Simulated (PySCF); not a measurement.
This PySCF input asks for the NMR shieldings of `InChI=1S/C8H13ClSi/c9-5-10-8-4-7(8)6-2-1-3-6/h4,6-7H,1-3,5,10H2/t7-/m1/s1`; the geometry comes from GFN2-xTB.

```python
import basis_set_exchange as bse
import numpy as np
from pyscf import gto, dft
from pyscf.prop import nmr

atoms = """
Cl    4.460361   -1.308039    1.140906
C     3.266365   -0.519419    0.070527
Si    1.977114    0.403443    1.143505
C     0.792822    1.178374   -0.054373
C     0.134072    2.188477   -0.564128
C    -0.205279    0.870833   -1.161219
C    -1.499264    0.156952   -0.847104
C    -2.140470    0.410199    0.528580
C    -2.229482   -1.104947    0.760106
C    -1.367139   -1.338689   -0.487747
H     3.827353    0.146414   -0.581564
H     2.829976   -1.307004   -0.539842
H     1.286223   -0.583347    1.977519
H     2.660656    1.417787    1.946122
H    -0.072725    3.230594   -0.584606
H     0.184341    0.625946   -2.148666
H    -2.205735    0.317421   -1.665612
H    -3.087202    0.946355    0.516020
H    -1.460018    0.907235    1.218093
H    -1.809045   -1.461988    1.697618
H    -3.240470   -1.494207    0.658242
H    -1.766044   -2.041166   -1.216387
H    -0.341163   -1.614240   -0.250035
"""
names = dict.fromkeys(["Cl", "C", "Si", "H"], "pcSseg-1")
basis = {el: gto.basis.parse(bse.get_basis(n, elements=[el], fmt="nwchem")) for el, n in names.items()}
mol = gto.M(atom=atoms, basis=basis, charge=0, verbose=0)
mf = dft.RKS(mol, xc="PBE0")
mf.grids.level = 2
mf.grids.alignment = dft.numint.BLKSIZE   # the property module wants whole blocks of grid points
mf.conv_tol = 1e-9
mf.kernel()

calc = nmr.RKS(mf)   # GIAO
C = mf.mo_coeff
Co = C[:, mf.mo_occ > 0]
resp = mf.gen_response(singlet=True, hermi=2)
def vind(x):   # induced exchange potential for any number of trial vectors
    d = np.einsum("pi,xij,qj->xpq", C, 2 * x.reshape(-1, C.shape[1], Co.shape[1]), Co, optimize=True)
    return np.einsum("xpq,pi,qj->xij", resp(d - d.transpose(0, 2, 1)), C, Co, optimize=True).ravel()
mo1, _ = nmr.rhf.solve_mo1(calc, with_cphf=vind)
sigma = calc.kernel(mo1)
for i, s in enumerate(sigma):   # ppm
    print("%2d %-2s %9.2f" % (i, mol.atom_pure_symbol(i), np.trace(s) / 3))
```

Q: What are the results?

A: 
```
 0 Cl    936.82
 1 C     157.40
 2 Si    404.46
 3 C      61.16
 4 C      39.15
 5 C     161.17
 6 C     149.81
 7 C     168.89
 8 C     170.56
 9 C     157.90
10 H      28.69
11 H      28.30
12 H      26.83
13 H      26.93
14 H      23.32
15 H      30.02
16 H      28.99
17 H      30.42
18 H      30.25
19 H      30.04
20 H      29.76
21 H      29.38
22 H      29.99
```

These numbers come from an equivalent density-fitted implementation of the same equations, which agrees with the script to about 0.01 ppm for H and up to a few tenths of a ppm for heavy atoms, so last digits may differ.

Q: Turn these shieldings into chemical shifts. Chemical shifts δ = σref − σ; ³⁵Cl (σ = 949.78 ppm) against HCl; ¹³C (σ = 186.93 ppm) and ²⁹Si (σ = 349.16 ppm) and ¹H (σ = 31.72 ppm) vs TMS, all at this level.

A: Averaging equivalent atoms: Cl 0: 13; C 4: 147.8; C 3: 125.8; C 6: 37.1; C 1: 29.5; C 9: 29.0; C 5: 25.8; C 7: 18.0; C 8: 16.4; Si 2: -55.3; H 14: 8.40; H 12: 4.89; H 13: 4.79; H 11: 3.42; H 10: 3.03; H 16: 2.73; H 21: 2.33; H 20: 1.96; H 22: 1.73; H 15: 1.70; H 19: 1.68; H 18: 1.46; H 17: 1.30 ppm. 

Size and cost of the density-fitted run: 249 basis functions, 2 min wall time on 1 thread of an Arm Neoverse N1, shared host; peak memory 1.2 GiB.
